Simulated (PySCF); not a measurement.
C7H9NO.
SMILES with atom numbers: `[CH2:1]=[CH:2]/[C:3]([CH:4]=[O:5])=[CH:6]/[CH:7]=[CH:8]\[NH2:9]` (hydrogens: H10, H11 on C1; H12 on C2; H13 on C4; H14 on C6; H15 on C7; H16 on C8; H17, H18 on N9)

The calculation used HF/def2-SV(P) geometry optimisation, gas phase in PySCF.

Question: List the bond lengths, angles and torsions at this level.

Answer: 
| bond | length (Å) |
| --- | --- |
| C1=C2 | 1.330 |
| C2–C3 | 1.479 |
| C3–C4 | 1.485 |
| C4=O5 | 1.189 |
| C3=C6 | 1.353 |
| C6–C7 | 1.447 |
| C7=C8 | 1.347 |
| C8–N9 | 1.366 |
| C1–H10 | 1.084 |
| C1–H11 | 1.083 |
| C2–H12 | 1.086 |
| C4–H13 | 1.099 |
| C6–H14 | 1.086 |
| C7–H15 | 1.076 |
| C8–H16 | 1.083 |
| N9–H17, N9–H18 | 0.999 |

Bonds in one row agree within 0.01 Å and their mean is given. A selection of angles:
| angle | degrees |
| --- | --- |
| C1–C2–C3 | 129.3 |
| C2–C3–C4 | 118.9 |
| C2–C3–C6 | 118.5 |
| C4–C3–C6 | 122.6 |
| C3–C4–O5 | 126.4 |
| C3–C6–C7 | 129.8 |
| C6–C7–C8 | 123.8 |
| C7–C8–N9 | 129.4 |
| H17–N9–C8 | 117.6 |
| H18–N9–C8 | 119.9 |

Torsions: C1–C2–C3–C4 -8° (synperiplanar); C2–C3–C4–O5 174° (antiperiplanar); C2–C3–C6–C7 180° (antiperiplanar); C3–C6–C7–C8 180° (antiperiplanar); C6–C7–C8–N9 1° (synperiplanar). The mirror-image conformer, all signs reversed, is as good.

Of the pairs four or more bonds apart, O5···H15 is among the closest relative to their van der Waals radii: 2.28 Å, 84 % of the sum of Bondi's values. N9 (enamine nitrogen) has angles 119.9°, 117.6° and 114.5°, sum 351.9°, 0.18 Å off the plane of its three neighbours. The C–C distances run from 1.330 Å (C1=C2, drawn double) to 1.485 Å (C3–C4, drawn single), a spread of 0.155 Å.

No HF/def2-SV(P) frequencies stand behind this structure, so it isn't proved a minimum. One conformer, not necessarily the lowest.

The run took 2.2 min wall on an Arm Neoverse N1 with one thread (shared host), and the process peaked at 0.55 GiB of memory. This is the geometry optimisation.
